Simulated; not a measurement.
All-electron atom: Cn I in [Rn] 5f14 6d10 7s2 (a chosen configuration; the ground configuration is not known).

Method: scalar-relativistic Kohn-Sham, PBE, spin-polarised, spherical densities, point nucleus; hard spherical wall at 2 bohr; computed with a radial shooting solver on a logarithmic mesh with Libxc functionals.

Energy parts (eV):
| part | energy |
|---|---|
| total | -1280275.16 |
| kinetic | 1732462.24 |
| electron-nucleus | -3457318.89 |
| Hartree | 463379.30 |
| exchange-correlation | -18797.81 |

Orbitals (lengths in bohr, moments of r in powers of bohr):
orbital  occ.  eigenvalue (eV)  <1/r>
1s          2        -193712.0  192.6
2s          2        -39381.47  45.24
2p          6        -29293.40  31.37
3s          2        -10480.19  16.00
3p          6        -7796.128  12.28
3d         10        -6220.003  11.04
4s          2        -2930.481  6.958
4p          6        -2065.366  5.577
4d         10        -1465.997  4.985
4f         14        -909.2947  4.624
5s          2        -700.6796  3.278
5p          6        -415.2326  2.646
5d         10        -198.7578  2.248
6s          2         -73.4379  1.451
5f         14          -2.5971  1.780
6p          6           1.0724  1.166
6d         10          66.5209  1.045
7s          2         109.4411  1.133
6f          0         140.9799  1.079
7p          0         178.4265  1.184
7d          0         255.2584  1.234

The highest occupied level is 7s at 109.44 eV. The pressure on the wall is 31300 GPa.

Time and hardware: the calculation behind this took 0.38 s (wall time) on one thread (processor not recorded).
